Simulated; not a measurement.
Reactions of `[OH][Zr]([OH])([OH])[F]`.

Program: an electronic-structure code. Geometries: PBE0-D4/def2-TZVP. ΔE: electronic, gas phase. CBS: MP2 limit from def2 TZ/QZ plus the TZ coupled-cluster correction, frozen cores. This one scheme is used for every species. Functionals use def2-TZVPP. Elements past krypton have def2 core potentials. For Ge, In, Se, Zr outer-core shells are correlated without core-valence functions, which leaves a few kJ/mol of doubt a bond. Scalar relativity is left out up to krypton. One conformer a species, not always the lowest.

```csv
reaction,CCSD(T)/CBS(def2) (kJ/mol)
`[OH][Zr]([OH])([OH])[F]` + H–F → `[OH][Zr]([OH])([F])[F]` + H₂O,-50
`[OH][Zr]([OH])([OH])[F]` + `C[SiH2]C(F)S` → `[CH3][Zr]([OH])([OH])[OH]` + `F[SiH2]C(F)S`,89
`[OH][Zr]([OH])([OH])[F]` + `S[SiH]1BO1` → `[OH][Zr]([OH])([OH])[SH]` + `F[SiH]1BO1`,10
`[OH][Zr]([OH])([OH])[F]` + `CBCl` → `[OH][Zr]([OH])([OH])[Cl]` + `CBF`,?
`[OH][Zr]([OH])([OH])[F]` + `C[Se][InH][Cl]` → `C[Se][Zr]([OH])([OH])[OH]` + `[F][InH][Cl]`,135
`[OH][Zr]([OH])([OH])[F]` + `C[SeH]` → `C[Se][Zr]([OH])([OH])[OH]` + H–F,?
`[OH][Zr]([OH])([OH])[F]` + `C#CF` → `C#[C][Zr]([OH])([OH])[F]` + `OF`,377
`[OH][Zr]([OH])([OH])[F]` + `[SH][GeH2][SH]` → `[OH][Zr]([OH])([F])[SH]` + `[OH][GeH2][SH]`,46
`[OH][Zr]([OH])([OH])[F]` + H₂S → `[OH][Zr]([OH])([F])[SH]` + H₂O,29
`[OH][Zr]([OH])([OH])[F]` + `C#C` → `C#[C][Zr]([OH])([OH])[F]` + H₂O,?
```

(1) Fill in the missing values. (Estimate.)

Largest T1 diagnostic: 0.017, for `C#[C][Zr]([OH])([OH])[F]`.

Results:

(1) The calculation gave: `[OH][Zr]([OH])([OH])[F]` + `CBCl` → `[OH][Zr]([OH])([OH])[Cl]` + `CBF`: -39.8 kJ/mol; `[OH][Zr]([OH])([OH])[F]` + `C[SeH]` → `C[Se][Zr]([OH])([OH])[OH]` + H–F: +75.4 kJ/mol; `[OH][Zr]([OH])([OH])[F]` + `C#C` → `C#[C][Zr]([OH])([OH])[F]` + H₂O: +92.3 kJ/mol.

Wall times of runs on species here (2 to 12 atoms): PBE0-D4/def2-TZVPP single point (25 runs), 0.15 to 7 s each on 2 to 4 threads, plus one NVIDIA H100 GPU for one of the runs; PBE0-D4/def2-TZVP vibrational analysis (23 runs), 0.8 s to 3.7 min each on 2 to 4 threads, plus one NVIDIA H100 GPU for one of the runs. They ran on various AMD EPYC, Arm Neoverse and Intel Xeon processors (where recorded). Some hosts and some GPUs were shared with other jobs. The program was a development build.
